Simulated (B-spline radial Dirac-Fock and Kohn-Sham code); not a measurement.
Compton profile of Am¹⁷⁺

System: Am¹⁷⁺, configuration [Xe] 4f14 5d10.

Input file task.json (cfg lists n, l and occupation; rrms is the nuclear radius in fm):

```json
{"items": [{
  "Z": 95,
  "q": 17,
  "cfg": [[1, 0, 2], [2, 0, 2], [2, 1, 6], [3, 0, 2], [3, 1, 6], [3, 2, 10], [4, 0, 2], [4, 1, 6], [4, 2, 10], [4, 3, 14], [5, 0, 2], [5, 1, 6], [5, 2, 10]],
  "A": 243,
  "rrms": 5.9048,
  "do": ["scatter"],
  "s": [0.0, 0.05, 0.1, 0.15, 0.2, 0.25, 0.3, 0.35, 0.4, 0.45, 0.5, 0.6, 0.7, 0.8, 0.9, 1.0, 1.1, 1.2, 1.4, 1.6, 1.8, 2.0, 2.5, 3.0, 3.5, 4.0, 5.0, 6.0],
  "pz": [0, 0.1, 0.14, 0.2, 0.28, 0.4, 0.57, 0.81, 1.1, 1.6, 2.3, 3.2, 4.6, 6.5, 9.2, 13.0, 19.0, 26.0, 37.0, 53.0, 74.0],
  "hv_scatter": [1000, 2000, 5000, 8047.8, 20000, 30000, 50000, 100000]
}]}
```

Command: `python xray_run.py task.json out`

Calculated with a B-spline atomic structure program, using the impulse approximation on Dirac-Fock densities. pz is in atomic units of momentum; subshell profiles are per electron, for a selection of subshells; open shells are spread over both j values by their weights.

```
  pz  J total  J 1s1/2   J 2p3/2   J 3s1/2   J 5d5/2
   0    5.135  0.00706    0.0147    0.0556     0.127
 0.4    5.114  0.00706    0.0147    0.0555     0.127
0.57    5.093  0.00706    0.0147    0.0554     0.127
0.81    5.048  0.00706    0.0147    0.0551     0.126
 1.1    4.968  0.00705    0.0147    0.0546     0.126
 1.6    4.756  0.00705    0.0147    0.0535     0.123
 2.3    4.288  0.00705    0.0147    0.0514     0.110
 3.2    3.519  0.00704    0.0147    0.0477    0.0759
 4.6    2.564  0.00702    0.0147    0.0405    0.0249
 6.5    1.927  0.00698    0.0146    0.0297   0.00684
 9.2    1.290  0.00691    0.0144    0.0165   0.00560
  13   0.7265  0.00677    0.0139   0.00668   0.00149
  19   0.3595  0.00646    0.0122   0.00426  0.000473
  26   0.1847  0.00600   0.00937   0.00356  0.000358
  37  0.07854  0.00515   0.00512   0.00113  0.000101
  53  0.02985  0.00387   0.00177  0.000167  1.27e-05
  74  0.01187  0.00249  0.000431  0.000130  1.17e-06
```

J(0) = 5.135. The 5d5/2 subshell gives the largest part, 15 %.

Mean momentum ⟨p⟩ by subshell (a.u.): 1s1/2 119, 2s1/2 42.1, 2p1/2 54.4, 2p3/2 42.9, 3s1/2 20.7, 3p1/2 24.7, 3p3/2 21.2, 3d3/2 25.5, 3d5/2 24.5, 4s1/2 11.1, 4p1/2 12.6, 4p3/2 11.1, 4d3/2 12.6, 4d5/2 12.1, 4f5/2 13.3, 4f7/2 13.1, 5s1/2 5.74, 5p1/2 6.22, 5p3/2 5.64, 5d3/2 5.93, 5d5/2 5.76.
